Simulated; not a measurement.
Values are calculated unless marked as measured or tabulated.
Task: Spin polarisation of the 6p4 shell in the radon ion Rn2+. Start: [Hg] 6p(up 2, down 2); electrons of 6p are moved from spin down to spin up, other shells keep equal spins. Level of theory: scalar-relativistic Kohn-Sham, SCAN, spin-polarised, spherical densities, finite nucleus; meta-GGA in the generalised Kohn-Sham scheme; Fermi nuclear charge, rms radius of each element as measured or else 0.836 A^(1/3) + 0.57 fm (a radial shooting solver on a logarithmic mesh with Libxc functionals). Estimate the energy gained and the exchange splitting at a moment of 2 Bohr magnetons.

Result: At moment 2 the spin-polarisation energy is -1.117 eV and the 6p exchange splitting 2.026 eV, that is 1.013 eV per Bohr magneton; E = -I m^2/4 would give I = 1.117 eV.

Timing: of two timed runs behind this, the shorter took 0.4 s of wall time and the longer 0.46 s, on one thread (processor not recorded).
